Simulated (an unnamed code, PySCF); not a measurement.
C₅H₁₃BO, singlet, geometry from GFN2-xTB, with bond 16-10 at 1.8 times its length. Base run: CASSCF(2,4)/STO-3G in PySCF.

Here is a job for PySCF.
```python
from pyscf import gto, scf, mcscf
import numpy

mol = gto.Mole()
mol.atom = '''
    B     0.632947   -0.752087   -0.147463
    C     0.302061   -2.166752    0.495481
    H     0.894417   -2.959311    0.047202
    H    -0.746955   -2.434599    0.404178
    H     0.531625   -2.156380    1.559361
    O     1.761418   -0.663918   -0.855549
    H     1.976994    0.194057   -1.225613
    C    -0.355397    0.519759    0.058959
    C     0.281113    1.827833   -0.437482
    C    -1.653183    0.292431   -0.733792
    C    -0.717911    0.695588    1.540568
    H    -0.389964    2.667251   -0.260855
    H     0.479656    1.785779   -1.508516
    H     1.214103    2.030253    0.087576
    H    -1.440102    0.157734   -1.792504
    H    -2.584850   -1.302831   -0.090931
    H    -2.320546    1.146382   -0.623612
    H    -1.210662   -0.194221    1.922156
    H     0.176100    0.872620    2.134922
    H    -1.390072    1.542895    1.671655
'''
mol.basis = 'sto-3g'
mol.charge = 0
mol.spin = 0
mol.verbose = 3
mol.build()

mf = scf.RHF(mol)
mf.kernel()
mc = mcscf.CASSCF(mf, 4, 2)
mc.fix_spin_(ss=0.0)
mc.kernel()
occ = numpy.linalg.eigvalsh(mc.fcisolver.make_rdm1(mc.ci, mc.ncas, mc.nelecas))[::-1]
ss = mc.fcisolver.spin_square(mc.ci, mc.ncas, mc.nelecas)[0]
print('natural occupations', occ.round(4), ' <S^2>', round(ss, 4))
```

Programs used: unnamed code, PySCF; a row that names a program was run with it.

Each row names what was changed in the base input (with any setting that the change needs).

```csv
change,ΔE vs base (kcal/mol),natural occupations,<S^2> of the state
base,0.000,1.72 0.28 0.00 0.00,0.00
orbitals = fixed (CASCI),10.52,1.77 0.23 0.00 0.00,0.00
state_average = 2 states,___,-,-
fix_spin_ = off,0.000,1.72 0.28 0.00 0.00,0.00
code = unnamed,0.029,-,-
"active space = 8 electrons, 8 orbitals",___,___,0.00
"code = unnamed; correction = SC-NEVPT2, all electrons",-204.1,-,-
"active space = 8 electrons, 6 orbitals",-6.83,2.00 2.00 1.99 1.72 0.28 0.01,0.00
conv_tol = 1e-5,0.049,1.72 0.28 0.00 0.00,0.00
orbitals = fixed (CASCI); correction = SC-NEVPT2,-204.4,1.77 0.23 0.00 0.00,0.00
"active space = 6 electrons, 6 orbitals",___,___,0.00
```

Question: Complete the blanks.

Answer: 
- state_average = 2 states, ΔE vs base (kcal/mol): 17.57
- active space = 8 electrons, 8 orbitals, ΔE vs base (kcal/mol): -39.21
- active space = 8 electrons, 8 orbitals, natural occupations: 1.98 1.98 1.97 1.72 0.28 0.03 0.02 0.02
- active space = 6 electrons, 6 orbitals, ΔE vs base (kcal/mol): -21.47
- active space = 6 electrons, 6 orbitals, natural occupations: 1.99 1.98 1.72 0.28 0.02 0.01

Active orbitals are taken around the Fermi level unless the row says otherwise; CASSCF can end in different local minima, and two programs can end on different orbitals. State-averaged rows give the lowest state.

The unnamed code warned in this series: the state or the total is in doubt.
